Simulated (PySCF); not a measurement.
Members of one family of related compounds. Computed with PySCF, TDDFT wB97X-D/def2-SVPD, vertical, gas phase, core orbitals frozen in the response. Geometries: PBE0-D3(BJ)/def2-SVP; one conformer of each isolated species. Triplets are in the Tamm–Dancoff approximation. Relativistic effects are left out although some hold elements past zinc.

Question: Rank by computed HOMO energy, highest first.
A. `N#CC[BH2-][AsH3+]`
B. `COC[BH2-][AsH3+]`
C. `FC[BH2-][AsH3+]`
D. `CC#C[BH2-][AsH3+]`

Answer: D (-8.50 eV), B (-8.81 eV), C (-10.14 eV), A (-10.38 eV).

| SMILES | HOMO (eV) | S1 (eV) | first f ≥ 0.01 (nm) | T1 (eV) | f (S1) | S1 mainly |
| --- | --- | --- | --- | --- | --- | --- |
| CC#C[BH2-][AsH3+] | -8.50 | 5.56 | 206 | 4.92 | 0.000 | H→L (50%) |
| COC[BH2-][AsH3+] | -8.81 | 6.82 | 173 | 6.78 | 0.008 | H→L+1 (45%) |
| FC[BH2-][AsH3+] | -10.14 | 7.56 | 164 | 7.08 | 0.064 | H-1→L (80%) |
| N#CC[BH2-][AsH3+] | -10.38 | 7.38 | 161 | 6.41 | 0.004 | H→L+1 (40%) |

H and L stand for HOMO and LUMO.

Without π bonds the low states may be Rydberg-like; a valence basis with one diffuse set may place them up to an eV too high.

Run times: 4 timed runs behind this (TDDFT wB97X-D/def2-SVPD; inputs of 11 to 15 atoms) took 77 s to 2.6 min of wall time each, on one thread of Arm Neoverse V1 or Arm Neoverse V2 (where recorded). Some hosts were shared, so the times are rough.
